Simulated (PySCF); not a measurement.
Compound: In(NHMe2)Et3, C8H22InN.
Bonds: In1–N2, In1–C12, In1–C19, In1–C26, N2–C3, N2–C4, C12–C13, C19–C20, C26–C27. Hydrogens: H5 on N2; H6, H7, H8 on C3; H9, H10, H11 on C4; H14, H15 on C12; H16, H17, H18 on C13; H21, H22 on C19; H23, H24, H25 on C20; H28, H29 on C26; H30, H31, H32 on C27.

Level of theory: PBE0-D3(BJ)/def2-SVP geometry optimisation, gas phase, def2 core potentials past Kr in PySCF.

How far are the bound atoms from In1?

4 atoms: C26 2.198 Å, C12 2.204 Å, C19 2.204 Å, N2 2.425 Å. The nearest atom not counted as bound is H22, at 2.74 Å (others tie with it).

List the angles at In1.

```json
{"angle": "C12–In1–C26", "degrees": "122.3", "distance of the outer atoms (Å)": "3.86"}
{"angle": "C19–In1–C26", "degrees": "119.5", "distance of the outer atoms (Å)": "3.80"}
{"angle": "C12–In1–C19", "degrees": "114.8", "distance of the outer atoms (Å)": "3.71"}
{"angle": "N2–In1–C26", "degrees": "97.7", "distance of the outer atoms (Å)": "3.49"}
{"angle": "N2–In1–C12", "degrees": "95.6", "distance of the outer atoms (Å)": "3.43"}
{"angle": "N2–In1–C19", "degrees": "94.9", "distance of the outer atoms (Å)": "3.41"}
```

Describe the arrangement about In1 in numbers.

Angles from 94.9° to 122.3°; τ4 = (360° − α − β)/141° = 0.84 with α and β the two widest (0 for a square, 1 for a tetrahedron).

What are the other bond lengths?

N2–C3, N2–C4 1.455 Å; C12–C13, C19–C20, C26–C27 1.525 Å. (A selection.)

Give some angles away from the centre.

In1–N2–C3 111.7°, C3–N2–C4 113.5°, In1–C12–C13 113.6°, In1–C26–C27 114.7°.

What are the rotational constants (commonest isotopes, rigid rotor)?

A = 836.5, B = 673.9, C = 626.0 MHz: an asymmetric top.

Point group: C1 (no symmetry element, even within 0.4 Å). Charge 0, singlet. No frequency check.

Hardware: 2 threads, Intel Xeon at 2.50 GHz (x86_64), no GPU (shared host). Cost: 31 min wall, 65 min CPU, 2.0 GiB resident at most. These figures are those of the optimisation.

One conformer stands for the species.
